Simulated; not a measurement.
Mulliken charges of CH5NSSe, SMILES `NC(S)[SeH]` from r2SCAN/def2-TZVPP (PBE0-D4/def2-TZVP geometry).

```json
{"atom": "N1", "x (Å)": "0.252", "y (Å)": "1.017", "z (Å)": "-0.923", "charge (e)": "-0.292"}
{"atom": "C2", "x (Å)": "0.472", "y (Å)": "0.088", "z (Å)": "0.128", "charge (e)": "0.053"}
{"atom": "S3", "x (Å)": "0.703", "y (Å)": "-1.526", "z (Å)": "-0.665", "charge (e)": "-0.155"}
{"atom": "Se4", "x (Å)": "-0.883", "y (Å)": "0.035", "z (Å)": "1.603", "charge (e)": "-0.154"}
{"atom": "H5", "x (Å)": "-0.604", "y (Å)": "0.819", "z (Å)": "-1.425", "charge (e)": "0.148"}
{"atom": "H6", "x (Å)": "0.225", "y (Å)": "1.968", "z (Å)": "-0.582", "charge (e)": "0.147"}
{"atom": "H7", "x (Å)": "1.378", "y (Å)": "0.366", "z (Å)": "0.668", "charge (e)": "0.100"}
{"atom": "H8", "x (Å)": "0.476", "y (Å)": "-2.267", "z (Å)": "0.429", "charge (e)": "0.105"}
{"atom": "H9", "x (Å)": "-1.929", "y (Å)": "-0.547", "z (Å)": "0.750", "charge (e)": "0.048"}
```

Task: By hand: the dipole of these point charges (1 e Å = 4.8032 D).

Result: Σ q r = (0.017, 0.122, -0.016) e Å, of length 0.124 e Å = 0.60 D.

Task: How does the dipole of the full density compare? (Best estimate.)

Result: The calculation gave: (-0.114, 0.201, -0.002) e Å, 1.11 D; the point charges give 0.54 times that, at 38° from its direction.

Point charges leave out the atoms' own dipoles, such as those of lone pairs, and Mulliken's split depends on the basis, so the two needn't agree.

Wall-clock times of runs on this molecule (9 atoms): PBE0-D4/def2-TZVPP single point, 2.1 s; PBE0-D4/def2-TZVP relaxation, 21 s; PBE0-D4/def2-TZVP vibrational analysis, 91 s. They ran on 4 threads of Arm Neoverse V2. The hosts were shared with other jobs. The program was a development build.
